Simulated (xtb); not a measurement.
Intended: F₂Si, charge -1, doublet, at a GFN2-xTB geometry (a state made from the parent by changing its charge; the spin is typed, not shown lowest), atoms displaced at random by about 0.06 Å a coordinate, GFN2-xTB run with xtb.

The xtb input:
```
$ xtb mol.xyz --gfn 2 --chrg -1 --uhf 1 --ohess --alpb chc3l --json

# file mol.xyz
3

Si    -0.13924523    -0.04619416     0.76426497
F      1.21174408    -0.73012581    -0.42334792
F     -1.12433306     0.84129125    -0.65352991
```

It wrote (shortened):

```
   ID    Z sym.   atoms
    1   14 Si     1
    2    9 F      2, 3

           -------------------------------------------------
          |                Calculation Setup                |
           -------------------------------------------------

########################################################################
[ERROR] Program stopped due to fatal error
-2- Could not setup defaults
-1- solv_model_loadInternalParam: solvent: 'chc3l' is not parametrized
########################################################################
```

Task: Why isn't this the intended calculation, and what should change?

Result: The solvent name is misspelt. The program stops before any SCF cycle: `-1- solv_model_loadInternalParam: solvent: 'chc3l' is not parametrized`. Mend: a solvent from the ALPB list, or none as in the mended run.
```diff
-$ xtb mol.xyz --gfn 2 --chrg -1 --uhf 1 --ohess --alpb chc3l --json
+$ xtb mol.xyz --gfn 2 --chrg -1 --uhf 1 --ohess --json
```
The mended run converges to -11.38024 Eh.
